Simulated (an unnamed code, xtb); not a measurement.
# Ranking isomers of C3HClO2S

3 gas-phase structures of C3HClO2S, from a drawn sample of its isomers (lower ones may exist). Each was relaxed with GFN2-xTB; where two conformers were screened, the lower at r2SCAN-D4/def2-SVP is listed:

A. `O=C(O)C(Cl)=C=S`, a singlet
B. `O=C1OC=C(Cl)S1`, a singlet
C. `S=C1OC=C(Cl)O1`, a singlet

Problem. Make a reasoned guess at their ranking by r2SCAN-D4/def2-SVP single-point energy.

Solution. Calculated order at r2SCAN-D4/def2-SVP: B (0.0), A (10.0), C (17.9) kcal/mol.

Energies above the lowest of each column, in kcal/mol; the last columns are at B3LYP-D3(BJ)/def2-SVP geometries:

| structure | GFN2-xTB | HF/STO-3G | r2SCAN-D4/def2-SVP | B3LYP-D3(BJ)/def2-SVP | CCSD(T)/def2-SVP + ΔMP2/def2-TZVPP |
| --- | --- | --- | --- | --- | --- |
| B | 0.0 | 0.0 | 0.0 | 0.0 | 0.0 |
| A | 27.4 | 46.7 | 10.0 | 9.4 | 10.2 |
| C | 8.0 | 13.3 | 17.9 | 18.4 | 19.4 |

Every level run on B puts it lowest or level with the lowest. Flexible structures stand in one conformer each, not always the lowest. The ΔMP2 step shifts differences by up to 3.3 kcal/mol, which makes them less sure. ΔMP2 is the change of the MP2 energy from the smaller to the larger basis.

Programs: unnamed code, xtb 6.7.1.

Wall time of the runs with 8 atoms in the input: unnamed code (15 runs), 0.24 to 20 s each. They ran on 2 threads of Arm Neoverse V1. The times give a sense of scale. The hosts were shared with other jobs. The unnamed code was a development build.
